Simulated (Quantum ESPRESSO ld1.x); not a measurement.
Gd LXI, configuration [He] 2s2.

All-electron calculation, scalar-relativistic Kohn-Sham, LDA (Slater exchange, Perdew-Wang correlation), spin-polarised, spherical densities, point nucleus. Program: ld1.x of Quantum ESPRESSO 7.5.

Energy parts (hartree):
| part | energy |
|---|---|
| total | -5334.713 |
| kinetic | 5990.500 |
| electron-nucleus | -11439.221 |
| Hartree | 164.450 |
| exchange-correlation | -50.443 |

Orbitals (lengths in bohr, moments of r in powers of bohr; <r^-3> diverges for s and p1/2; r(90%) holds 90 % of the orbital's charge):
[
 {"orbital": "1s", "occ.": "2", "eigenvalue (hartree)": "-2084.20", "<r>": "0.02183", "r(90%)": "0.0395", "<r^-3>": "-"},
 {"orbital": "2s", "occ.": "2", "eigenvalue (hartree)": "-509.264", "<r>": "0.08887", "r(90%)": "0.137", "<r^-3>": "-"}
]

The highest occupied level is 2s at -13857.8 eV. For comparison, the ionisation energy in NIST's Atomic Spectra Database is 13943 eV (theoretical). In exact Kohn-Sham theory the highest level is minus the ionisation energy, but local and semilocal functionals leave it too shallow, through self-interaction and a potential that decays too fast; potentials with the right tail come closer. The density falls to 0.001 e/bohr^3 at r = 0.33 bohr. Summed over all electrons, <r^2> = 0.01987 bohr^2, which gives a Langevin (diamagnetic) susceptibility term of -0.0157 x 10^-6 cm^3/mol.

Cost: the run behind this took 1.2 s of wall time on one thread (processor not recorded).
